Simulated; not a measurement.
# Worked example: the barrier

An elementary step of C2H10F2Si, closed shell (C₂H₈Si (C[SiH2]C) + HF + HF → C₂H₇FSi (C[SiH](C)F) + HF + H₂; bonds formed: Si1–F7, H2–H8, H6–F9; bonds broken: Si1–H2, H6–F7, H8–F9). “Start” is the structure reached by relaxing down from the saddle towards the reactants; PBE0-D4/def2-TZVP structures. The saddle:

```
15
angstrom
Si -0.3492 0.3118 -0.3436
H -0.1280 0.4576 1.3341
C -1.7614 -0.8071 0.2201
C 0.9414 -0.7958 -1.0951
H -1.0609 1.3053 -1.1821
H 1.5236 1.7403 0.7120
F 0.9696 1.7943 -0.2741
H 0.6803 0.7945 1.6172
F 1.7552 1.4170 1.7785
H -2.5169 -0.2532 0.7835
H -2.2513 -1.2173 -0.6704
H -1.4160 -1.6400 0.8379
H 0.4567 -1.6085 -1.6419
H 1.6043 -0.2511 -1.7667
H 1.5529 -1.2478 -0.3093
```

Program: an electronic-structure code. Basis: def2-TZVPP and def2-QZVPP. Cores are frozen in the correlated methods.

Energies in eV:

| quantity | saddle | start |
| --- | --- | --- |
| Hartree–Fock, triple zeta (X = 3) | -15495.13230 | -15497.46242 |
| Hartree–Fock, quadruple zeta (X = 4) | -15495.73175 | -15498.06615 |
| MP2 correlation, X = 3 | -29.27413 | -28.41048 |
| MP2 correlation, X = 4 | -31.57428 | -30.70456 |
| CCSD(T) correlation, X = 3 | -31.50502 | -30.71549 |

Q: Work out the barrier at the basis limit: extrapolate Hartree–Fock as E(X) = E∞ + A exp(−7.88 √X) and the MP2 correlation as E(X) = E∞ + B X^−2.97 (the exponents that Neese and Valeev fitted for def2-TZVPP and QZVPP), then add CCSD(T) − MP2 in triple zeta.

A: Each step is linear, so take the differences first (saddle − start): Hartree–Fock 2.33012 (X = 3) and 2.33440 (X = 4); MP2 correlation -0.86365 and -0.86972; CCSD(T) correlation -0.78953.
Two points give E∞ = E(4) + w [E(4) − E(3)], with w = 1/(exp(7.88 (2 − √3)) − 1) = 0.1377 for Hartree–Fock and w = 1/((4/3)^2.97 − 1) = 0.7407 for the correlation.
Hartree–Fock: 2.33440 + 0.1377 × 0.00428 = 2.3350 eV.
MP2 correlation: -0.86972 + 0.7407 × (-0.00607) = -0.8742 eV.
CCSD(T) − MP2: -0.78953 − (-0.86365) = 0.0741 eV.
Sum: 2.3350 + (-0.8742) + 0.0741 = 1.5349 eV, or 35.40 kcal/mol. Plain CCSD(T) in triple zeta gives 1.5406 eV, so the larger basis shifts the result by -0.0057 eV.

No T1 diagnostic of these runs exceeds 0.012.

For scale, one of the runs: CCSD(T)/def2-TZVPP, 306 basis functions, launched by `dft run in.yaml --threads 8 --pin off --events-out ev --progress --plain --max-ram 19148MiB`. The run took 6.8 min on 8 CPU threads of an Arm Neoverse N1 (shared host), with 11 GiB of host memory at its peak.
